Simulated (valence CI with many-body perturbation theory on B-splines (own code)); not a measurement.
Results of a calculation; reference values are marked as such.
## Hyperfine factors and g values of Rn XLVII

Level of theory: configuration interaction combined with many-body perturbation theory (CI+MBPT): four valence electrons over a frozen Dirac-Fock core [Kr], a basis of 9 s, 9 p, 10 d, 8 f, 5 g, 3 h, 1 i functions for each j, with the one-electron correlation potential Σ1, the two-electron term Σ2, the three-electron term Σ3, Breit, model QED; selected CI, second order for the rest (own B-spline code, finite nucleus).

The last digits are not significant, and no measured levels were compared; by estimate large intervals hold to a few tenths of a per cent, small ones and those within an open d or f shell to about a per cent. The list stops below the first excitations out of the core. Only levels of the ground parity were solved; by the run's estimate the other parity begins above the list, which can be wrong where configurations are misplaced.

A/g_I is the dipole constant over the nuclear g factor μ/I (μ in nuclear magnetons, uniformly magnetised nucleus), B/Q the quadrupole constant per barn. Both hold the static response of the core; the bare values leave it out. Large factors of s and p1/2 electrons are usually good to 5 to 10 %; those of open d and f shells near neutrality can be off by tens of per cent, and small factors of p3/2, d and f electrons come from cancelling terms and can be off by a factor of two or in sign, in half-filled shells by more. B is blank for J = 1/2, where it vanishes, and for nearly pure S terms. Energies count from the lowest level. Levels with J = 0 are left out.

Levels are named by their leading jj configuration (3d3/2^4 stands for four electrons in 3d with j = 3/2), which in mixed levels can hold well under half, so a name can repeat and another be missing. Letters in brackets count levels of one name in rising energy.

```csv
Level,E (eV),g,A/g_I (MHz),A/g_I bare,B/Q (MHz/b),B/Q bare
(4d3/2^3 4d5/2) J=1,36.30,1.495,-5270,-3550,8950,8600
(4d3/2^3 4d5/2) J=4,42.46,1.060,29900,29800,1920,1560
(4d3/2^3 4d5/2) J=2,43.72,1.191,20000,20400,31300,30300
(4d3/2^3 4d5/2) J=3,45.22,1.108,26900,27000,25000,24100
(4d3/2^2 4d5/2^2) J=2 [a],76.94,1.309,5770,6700,16800,16200
(4d3/2^2 4d5/2^2) J=4 [a],78.62,1.142,23600,23900,-12900,-12600
(4d3/2^2 4d5/2^2) J=3 [a],79.22,1.188,18400,18800,4560,4380
(4d3/2^2 4d5/2^2) J=5,81.41,1.084,26900,26900,25200,24300
(4d3/2^2 4d5/2^2) J=6,83.17,1.069,28800,28700,32000,30900
(4d3/2^2 4d5/2^2) J=1,83.48,1.054,32600,32500,5040,4830
(4d3/2^2 4d5/2^2) J=3 [b],84.97,1.058,31200,31100,5830,5630
(4d3/2^2 4d5/2^2) J=4 [b],85.58,1.033,31000,30700,-6720,-6380
(4d3/2^2 4d5/2^2) J=2 [b],86.21,1.072,28300,28300,14600,14100
(4d3/2^2 4d5/2^2) J=2 [c],92.20,0.972,38000,37500,-5060,-4960
(4d3/2^2 4d5/2^2) J=4 [c],94.50,1.178,20600,21000,48000,46400
(4d3/2^2 4d5/2^2) J=2 [d],100.45,1.102,27800,27900,-18500,-17800
(4d3/2 4d5/2^3) J=4 [a],119.30,1.175,18900,19300,-29100,-28200
(4d3/2 4d5/2^3) J=3 [a],119.77,1.216,13800,14300,3820,3800
(4d3/2 4d5/2^3) J=1 [a],122.16,1.031,25600,25300,12000,11500
(4d3/2 4d5/2^3) J=5,123.12,1.138,23100,23300,-18600,-18000
(4d3/2 4d5/2^3) J=6,123.64,1.085,26500,26500,37400,36400
(4d3/2 4d5/2^3) J=2 [a],126.73,1.061,30300,30200,23600,22600
(4d3/2 4d5/2^3) J=3 [b],127.73,1.087,26700,26700,5810,5790
(4d3/2 4d5/2^3) J=1 [b],134.43,1.397,4830,6130,-20600,-19900
(4d3/2 4d5/2^3) J=3 [c],134.61,1.058,29200,29000,39700,38200
(4d3/2 4d5/2^3) J=4 [b],135.16,1.051,29400,29300,36800,35700
(4d3/2 4d5/2^3) J=2 [b],136.59,1.117,25000,25100,-51800,-50100
```

The run behind this took 2.3 min (wall time) on one thread of Arm Neoverse V1. The host was shared with other jobs.
